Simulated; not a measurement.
Question: The mean radii <r> (bohr) of the occupied orbitals of an atom or ion are listed with their occupations. Method: non-relativistic Kohn-Sham, exchange-only LDA, spin-polarised, spherical densities, point nucleus; computed with a radial shooting solver on a logarithmic mesh with Libxc functionals.

| orbital | occ. | <r> |
|---|---|---|
| 1s up | 1 | 0.01760 |
| 1s down | 1 | 0.01760 |
| 2s up | 1 | 0.07386 |
| 2s down | 1 | 0.07386 |
| 2p up | 3 | 0.06233 |
| 2p down | 3 | 0.06233 |
| 3s up | 1 | 0.1850 |
| 3s down | 1 | 0.1850 |
| 3p up | 3 | 0.1758 |
| 3p down | 3 | 0.1758 |
| 3d up | 5 | 0.1528 |
| 3d down | 5 | 0.1528 |
| 4s up | 1 | 0.4007 |
| 4s down | 1 | 0.4007 |
| 4p up | 3 | 0.4017 |
| 4p down | 3 | 0.4017 |
| 4d up | 5 | 0.4020 |
| 4d down | 5 | 0.4020 |
| 4f up | 7 | 0.3995 |
| 4f down | 7 | 0.3994 |
| 5s up | 1 | 0.8594 |
| 5s down | 1 | 0.8588 |
| 5p up | 3 | 0.9089 |
| 5p down | 3 | 0.9074 |
| 5d up | 5 | 1.062 |
| 5d down | 5 | 1.054 |
| 6s up | 1 | 1.981 |
| 6s down | 1 | 1.965 |
| 6p up | 3 | 2.226 |

Name the element and its charge. Open shells, if any, are filled with parallel spins first.

Answer: Z = 86, radon, charge +3: Rn3+ in [Hg] 6p3. The 1s radius gives Z: for a bare nucleus <r> = 1.5/Z, 0.01744 bohr for Z = 86, and screening makes it slightly larger (0.01760 here). The occupations add up to 83, and the charge is Z minus that.

Run time: the run behind this took 0.19 s of wall time on one thread (processor not recorded).
